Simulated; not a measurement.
Two isomers of C2H8FNOSn: A = `C[N](C)[SnH]([OH])[F]`, B = `C[NH][SnH]([F])[O]C`.

Calculated with an electronic-structure code (gas phase, PBE0-D4/def2-TZVP geometries, no zero-point term in ΔE). CBS: MP2 limit from def2 TZ/QZ plus the TZ coupled-cluster correction, frozen cores. Functionals use def2-TZVPP. B3LYP here is the variant with VWN-RPA as its local correlation; programs differ in this. Elements past krypton have def2 core potentials. For Sn outer-core shells are correlated without core-valence functions, which leaves a few kJ/mol of doubt a bond. One conformer a species, not always the lowest.

(1) Which isomer does CCSD(T)/CBS put lower? Give the gap. (An estimate is asked.)

(2) Give E(B) − E(A) in kcal/mol with B3LYP, CCSD/def2-TZVPP, CCSD(T)/def2-TZVPP, r2SCAN-D4, PBE-D4, B3LYP-D4, PBE0-D4. (Estimate.)

Largest T1 diagnostic: 0.013.

Answers

(1) The calculation gave: A, by 7.9 kcal/mol.

(2) The calculation gave: B3LYP 5.9, CCSD/def2-TZVPP 7.3, CCSD(T)/def2-TZVPP 7.7, r2SCAN-D4 7.5, PBE-D4 7.5, B3LYP-D4 6.6, PBE0-D4 7.6. None reverses the order clearly.

In def2-TZVPP, CCSD(T) changes the Hartree–Fock value by +2.9 kcal/mol (the triples alone add +0.3 kcal/mol) and MP2 changes it by +4.1 kcal/mol.

Wall-clock times of runs on species here (14 atoms): PBE-D4/def2-TZVPP single point (2 runs), 2.5 to 2.9 s each; PBE0-D4/def2-TZVP relaxation (2 runs), 27 to 37 s each. They ran on one NVIDIA H100 GPU, with 2 threads of AMD EPYC 7R13. The hosts and some GPUs were shared with other jobs. The program was a development build.
